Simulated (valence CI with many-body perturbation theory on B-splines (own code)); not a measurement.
## Sensitivity of CI+MBPT for No⁸¹⁺

Calculated by configuration interaction combined with many-body perturbation theory (CI+MBPT): three valence electrons over a frozen Dirac-Fock core [Ar], radial functions for each j: 6 s, 6 p, 5 d, 5 f, 1 g, with the one-electron correlation potential Σ1, the two-electron term Σ2, the three-electron term Σ3, Breit, model QED; selected CI, second order for the rest, scaled by the run's own slope (own B-spline code, finite nucleus).

The last digits are not significant, and no measured levels were compared; by estimate large intervals hold to a few tenths of a per cent, small ones and those within an open d or f shell to about a per cent. The list stops below the first excitations out of the core. Only levels of the ground parity were solved; by the run's estimate the other parity begins above the list, which can be wrong where configurations are misplaced.

The reference run has the lowest level (3d3/2^3) J=3/2 and an ionisation energy of 11406.9 eV. Its largest variational space holds 1995 state functions.

Levels are named by their leading jj configuration (3d3/2^4 stands for four electrons in 3d with j = 3/2), which in mixed levels can hold well under half, so a name can repeat and another be missing.

Changed runs:
A. lowest core n in screening and Σ2 1 → 2
B. highest l with Σ1, explicit Σ2 and valence Breit (higher l get mean screening factors) 3 → 2; hole-hole ladder in Σ2 on → off
C. scale of Σ2 1 → 0
D. start configuration 3d3 → 3s3 (bad on purpose)

Excitation energies of the reference run in cm⁻¹, and shifts in cm⁻¹:

```json
{"Level": "(3d3/2^2 3d5/2) J=5/2", "Reference": "2572410", "A": "+0.3", "B": "-4667", "C": "-6292"}
{"Level": "(3d3/2^2 3d5/2) J=3/2", "Reference": "2644460", "A": "+1.0", "B": "-3400", "C": "-4041"}
{"Level": "(3d3/2^2 3d5/2) J=9/2", "Reference": "2667660", "A": "+0.8", "B": "-7038", "C": "-6162"}
{"Level": "(3d3/2^2 3d5/2) J=7/2", "Reference": "2688290", "A": "+1.0", "B": "-4932", "C": "-4608"}
{"Level": "(3d3/2^2 3d5/2) J=1/2", "Reference": "2709140", "A": "+1.4", "B": "-1568", "C": "-2025"}
{"Level": "Ionisation energy (eV)", "Reference": "11406.9", "A": "+0.0002", "B": "-0.9", "C": "-6.6"}
```

Run D: It gave no result: a shell was given more electrons than it holds. The program said: "a valence shell holds more than 4l+2 electrons".

Time and hardware: 4 of the runs behind this took 9.4 to 14 s of wall time each, on one thread of Arm Neoverse V2. The hosts were shared, so the times are rough.
